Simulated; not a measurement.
Two members of one family (Series CuX(NCMe)), computed with an electronic-structure code in the gas phase. The two geometries come from different levels. Binding counts from free atoms in the multiplicity of their measured ground term, without zero-point energy. Names give formal oxidation states. The structures are stationary points that may keep the symmetry of their start.

First: Cu(NCMe)(NH2) (singlet, charge 0, PBE-D4/def2-SVP geometry).

```
atom   x (Å)   y (Å)   z (Å)
 Cu1  -0.558  -0.071  -1.650
  N2  -0.076   0.014   0.092
  C3   0.266   0.069   1.215
  C4   0.693   0.129   2.600
  H5  -0.181   0.215   3.278
  H6   1.354   1.005   2.765
  H7   1.258  -0.787   2.871
  N8  -1.141  -0.145  -3.370
  H9  -0.735   0.597  -3.962
 H10  -0.880  -1.025  -3.841
```

```json
{"level": "LDA (SPW92)/def2-TZVP", "HOMO (eV)": "-4.08", "LUMO (eV)": "-1.83", "gap (eV)": "2.25", "binding per atom (eV)": "4.52"}
{"level": "PBE-D4/def2-SVP", "HOMO (eV)": "-3.41", "LUMO (eV)": "-1.36", "gap (eV)": "2.05", "binding per atom (eV)": "4.08"}
{"level": "PBE-D4/def2-TZVP", "HOMO (eV)": "-3.87", "LUMO (eV)": "-1.61", "gap (eV)": "2.26", "binding per atom (eV)": "4.02"}
{"level": "B3LYP-D4/6-31G", "HOMO (eV)": "-4.43", "LUMO (eV)": "-0.66", "gap (eV)": "3.77", "binding per atom (eV)": "3.89"}
{"level": "PBE0-D4/def2-SVP", "HOMO (eV)": "-4.45", "LUMO (eV)": "-0.54", "gap (eV)": "3.91", "binding per atom (eV)": "3.90"}
```

Metal–donor distances: 2 × N 1.81 to 1.82 Å.

Second: Cu(NCMe)(OMe) (singlet, charge 0, r2SCAN-D4/def2-SVP geometry).

Cartesian coordinates in Å:
```
Cu 0.7333 -0.5668 0.1697
N -0.6139 0.5032 0.6393
C -1.4985 1.2087 0.9283
C -2.5953 2.0802 1.2861
H -2.7333 2.0864 2.3779
H -3.5302 1.7336 0.8170
H -2.3951 3.1098 0.9519
O 2.0882 -1.6349 -0.2029
C 2.5237 -2.0302 -1.4522
H 1.7607 -2.5842 -2.0491
H 3.3955 -2.7165 -1.3632
H 2.8648 -1.1892 -2.1029
```

**Question.** Estimate the same table for the second.

**Answer.** 
```tsv
level	HOMO (eV)	LUMO (eV)	gap (eV)	binding per atom (eV)
LDA (SPW92)/def2-TZVP	-4.35	-1.92	2.43	4.69
PBE-D4/def2-SVP	-3.82	-1.47	2.35	4.24
PBE-D4/def2-TZVP	-4.16	-1.69	2.47	4.16
B3LYP-D4/6-31G	-4.82	-0.73	4.09	4.04
PBE0-D4/def2-SVP	-5.02	-0.65	4.37	4.08
```

Metal–donor distances: 1 × N 1.78 Å, 1 × O 1.76 Å.

Time and hardware: 19 timed runs behind this (inputs of 10 to 12 atoms) took 1.1 to 18 s of wall time each (median 2.8 s), on 4 threads of Arm Neoverse V1 or Arm Neoverse V2. Of these: PBE-D4/def2-SVP single point (2 runs, 10 to 12 atoms), 1.1 to 1.3 s each; B3LYP-D4/6-31G single point (2 runs, 10 to 12 atoms), 1.1 to 1.4 s each; PBE0-D4/def2-SVP single point (2 runs, 10 to 12 atoms), 1.4 to 1.8 s each; PBE-D4/def2-TZVP single point (6 runs, 10 to 12 atoms), 2 to 13 s each; PBE-D4/def2-SVP relaxation (10 atoms), 10 s; r2SCAN-D4/def2-SVP relaxation (12 atoms), 18 s. This isn't a like-for-like benchmark. The hosts were shared, so the times are rough. The program was a development build.
